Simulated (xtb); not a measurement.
CH$_{2}$Cl (SMILES [CH2]Cl), doublet, at a GFN2-xTB geometry, atoms displaced at random by about 0.06 Å a coordinate; xtb with GFN2-xTB.

This input is right and runs as meant.

The xtb input:
```
$ xtb mol.xyz --gfn 2 --chrg 0 --uhf 1 --ohess --json

# file mol.xyz
4

C     -0.05742163    -0.10568248    -1.06280256
Cl     0.01348787     0.09948008     0.61966604
H      0.92487859    -0.33850943    -1.53688121
H     -0.92460229    -0.32671605    -1.61182686
```

It converges to -7.61960 Eh.

Edit:
```diff
-$ xtb mol.xyz --gfn 2 --chrg 0 --uhf 1 --ohess --json
+$ xtb mol.xyz --gfn 3 --chrg 0 --uhf 1 --ohess --json
```

Predict the outcome of the edited job.

--gfn 3 names no method. The program accepts it and gives the same energy as the correct input, -7.61960 Eh, so here the slip does no harm.

Edit:
```diff
-$ xtb mol.xyz --gfn 2 --chrg 0 --uhf 1 --ohess --json
+$ xtb mol.xyz --gfn 2 --chrg 0 --uhf 1 --hess --json
```

What happens when this is run?

--hess was run on a geometry that wasn't optimised. The run ends without an error, but with the wrong result: -7.61667 Eh against -7.61960 Eh for the correct input (1.84 kcal/mol). Signs: gap 5.36 eV in place of 5.44 eV; gradient norm 0.053 Eh/bohr in place of 0.001 Eh/bohr.

Edit:
```diff
-$ xtb mol.xyz --gfn 2 --chrg 0 --uhf 1 --ohess --json
+$ xtb mol.xyz --gfn 2 --chrg 0 --uhf 1 --ohess --solvent --json
```

What happens when this is run?

An option is misspelt. The program ignores the option; the run is otherwise unchanged.
